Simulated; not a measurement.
A series at Si: from `F[SiH2]C[SiH3]`, ligands are replaced one by one, each step taking up H₂O and setting free H₂; n counts the steps. PBE0-D4/def2-TZVP geometries. Each molecule was computed in one conformer, which needn't be the lowest.

CBS adds triple-zeta CCSD(T) − MP2 to the MP2 limit, frozen cores; atoms without spin–orbit coupling. 

```json
{"n": "0", "molecule": "`F[SiH2]C[SiH3]`", "atomization energy, CCSD(T)/CBS (kJ/mol)": "?"}
{"n": "1", "molecule": "`O[SiH](F)C[SiH3]`", "atomization energy, CCSD(T)/CBS (kJ/mol)": "4382.4"}
{"n": "2", "molecule": "`O[SiH2]C[SiH](O)F`", "atomization energy, CCSD(T)/CBS (kJ/mol)": "4989.5"}
{"n": "3", "molecule": "`O[SiH](O)C[SiH](O)F`", "atomization energy, CCSD(T)/CBS (kJ/mol)": "5611.3"}
```

By hand: fit a straight line y = ȳ + b (n − n̄) to the 3 given rows and predict n = 0.

n̄ = 2.000, ȳ = 4994.40; Σ(n − n̄)(y − ȳ) = 1228.90, Σ(n − n̄)² = 2.000, so b = 614.45 kJ/mol a step. Prediction: 4994.40 + (614.45) × (-2.000) = 3765.5 kJ/mol.

By hand: compare with the computed value, 3769.5 kJ/mol, and give the steps along the whole series.

The line misses by 4.0 kJ/mol (computed minus predicted). Steps: 612.9, 607.1, 621.8 kJ/mol.

The steps differ by up to 14.7 kJ/mol, small against a whole step but well beyond the method's doubt, so the ligands' effects don't simply add. The miss is 0.2 % of the series' range. The energies themselves are unsure by some kJ/mol a bond, though much of that is common to the series.

Wall times of runs on species here (11 to 14 atoms): PBE0-D4/def2-TZVP relaxation (4 runs), 26 to 72 s each. They ran on 2 to 4 threads of various AMD EPYC and Arm Neoverse processors, plus one NVIDIA H100 GPU for 2 of the runs. The hosts and some GPUs were shared with other jobs. The program was a development build.
